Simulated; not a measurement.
Reactions of `BO[SiH3]`.

Computed with an electronic-structure code on PBE0-D4/def2-TZVP structures; ΔE is electronic, products minus reactants. CBS: MP2 limit from def2 TZ/QZ plus the TZ coupled-cluster correction, frozen cores. This one scheme is used for every species, atoms too. Functionals use def2-TZVPP. No spin–orbit coupling; open shells (•) take unrestricted orbitals. Spin–orbit coupling would lower the free atoms: a little for B, O, Si. def2 core potentials past Kr. For Br, Ge, In, Te outer-core shells are correlated without core-valence functions, so the limit isn't a true one: a few kJ/mol of doubt a bond, and 10 to 20 or more in all where bonds break to atoms. Scalar relativity is left out up to krypton. One conformer a species, not always the lowest.

| reaction | HF/CBS(def2) (kJ/mol) | ωB97M-V (kJ/mol) | B2PLYP (kJ/mol) | CCSD(T)/CBS(def2) (kJ/mol) |
| --- | --- | --- | --- | --- |
| `BO[SiH3]` + `CN[SiH2]F` → `BN(C)[SiH2]F` + silanol | 21 | 3 | 7 | 1 |
| `BO[SiH3]` + `C=[C]([GeH3])Br` → `BO[SiH2]Br` + `C=[CH][GeH3]` | -159 | -147 | -142 | -146 |
| `BO[SiH3]` + H₂Te → `B[TeH]` + silanol | 84 | 68 | 65 | 57 |
| `BO[SiH3]` → B• + 5 H• + O• + Si• | 2166 | 2792 | 2764 | 2783 |
| `BO[SiH3]` + `CO[SiH2]SC` → `BO[SiH2]SC` + `CO[SiH3]` | 6 | 6 | 6 | 6 |
| `BO[SiH3]` + `N=C(N)O` → `N/C(O)=N\[SiH3]` + `BO` | 28 | 12 | 16 | 15 |
| `BO[SiH3]` + `[F][GeH2][SiH2]S` → `BO[SiH2][GeH2][F]` + `[SiH3]S` | 4 | 5 | 5 | 6 |
| `BO[SiH3]` + H₂S → `[SiH3]S` + `BO` | 45 | 25 | 29 | 27 |
| `BO[SiH3]` + `F[Si](F)(Br)[O][InH2]` → `BO[Si](F)(F)Br` + `[SiH3][O][InH2]` | 31 | 31 | 30 | 30 |
| `BO[SiH3]` + `B1C=C1` → `BB1C=C1` + silanol | 147 | 134 | 134 | 131 |

Largest T1 diagnostic: 0.015, for `[SiH3][O][InH2]`.

Wall times of runs on species here (3 to 13 atoms): PBE0-D4/def2-TZVPP single point (24 runs), 0.25 to 12 s each on 2 to 4 threads, plus one NVIDIA H100 GPU for one of the runs; PBE0-D4/def2-TZVP vibrational analysis (18 runs), 1.5 s to 3.2 min each on 2 to 4 threads, plus one NVIDIA H100 GPU for 2 of the runs. They ran on various AMD EPYC and Arm Neoverse processors (where recorded). Some hosts and some GPUs were shared, and the program was a development build.
